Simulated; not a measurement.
SiEt2(OEt)2 (C₈H₂₀O₂Si). Charge 0, multiplicity 1. Geometry PBE-D4/def2-SVP.

```csv
atom,x (Å),y (Å),z (Å)
Si1,0.021,0.326,-0.057
C2,1.198,1.797,-0.122
C3,1.980,2.071,1.173
H4,0.621,2.696,-0.435
H5,1.901,1.587,-0.958
H6,2.709,2.898,1.046
H7,1.309,2.351,2.011
H8,2.538,1.169,1.493
C9,-1.632,0.657,0.801
C10,-1.527,1.055,2.281
H11,-2.241,-0.268,0.688
H12,-2.179,1.436,0.225
H13,-2.524,1.152,2.758
H14,-0.950,0.307,2.862
H15,-1.010,2.029,2.407
O16,0.870,-0.884,0.740
C17,0.385,-2.210,0.922
C18,1.487,-3.067,1.522
H19,-0.506,-2.208,1.597
H20,0.050,-2.634,-0.053
H21,1.136,-4.107,1.682
H22,2.367,-3.094,0.848
H23,1.816,-2.654,2.497
O24,-0.282,-0.275,-1.606
C25,-0.988,0.398,-2.635
C26,-0.999,-0.464,-3.888
H27,-2.037,0.618,-2.318
H28,-0.513,1.384,-2.860
H29,-1.545,0.040,-4.711
H30,0.037,-0.668,-4.225
H31,-1.489,-1.437,-3.684
```

B3LYP takes the VWN-RPA correlation. Single mean-field runs in def2-TZVP are fitted with def2-universal-jkfit.

Estimate the orbital energies around the gap (eV) with HF/STO-3G, HF/6-31G, LDA (SPW92)/def2-TZVP, B3LYP-D4/6-31G, CAM-B3LYP-D4/def2-TZVP.


```
orbital  HF/STO-3G  HF/6-31G  LDA (SPW92)/def2-TZVP  B3LYP-D4/6-31G  CAM-B3LYP-D4/def2-TZVP
 HOMO−9     -12.62    -13.85                  -8.67           -9.79                  -11.63
 HOMO−8     -12.50    -13.69                  -8.63           -9.72                  -11.52
 HOMO−7     -12.32    -13.51                  -8.46           -9.61                  -11.35
 HOMO−6     -12.20    -13.32                  -8.27           -9.43                  -11.16
 HOMO−5     -11.72    -13.02                  -8.08           -9.19                  -10.95
 HOMO−4     -10.52    -12.35                  -7.36           -8.39                  -10.19
 HOMO−3      -9.20    -12.04                  -7.03           -7.84                   -9.85
 HOMO−2      -9.03    -11.81                  -6.93           -7.73                   -9.73
 HOMO−1      -8.37    -11.42                  -6.39           -7.19                   -9.27
   HOMO      -8.02    -10.50                  -6.04           -6.87                   -8.70
   LUMO      12.04      5.30                  -0.15            1.63                    1.64
 LUMO+1      12.82      5.46                   0.10            1.76                    1.99
 LUMO+2      13.54      6.19                   0.52            2.34                    2.28
 LUMO+3      14.98      6.55                   0.73            2.70                    2.48
 LUMO+4      16.67      6.82                   0.84            2.97                    2.72
 LUMO+5      16.99      6.97                   1.02            3.10                    3.09
```

Timing: 5 timed runs behind this (inputs of 31 atoms) took 1.4 to 4.5 s of wall time each (median 2.4 s), on one NVIDIA H100 GPU, with 2 threads of AMD EPYC 7R13. Of these: B3LYP-D4/6-31G single point, 3.1 s; CAM-B3LYP-D4/def2-TZVP single point, 4.5 s. Launch command: `dft run in.yaml --threads 2 --pin off --events-out ev --progress --plain --max-ram 31744MiB --backend cuda --devices 0, --max-vram 18GiB`. Each time covers all that its run computed. The hosts and some GPUs were shared with other jobs. The program was a development build.
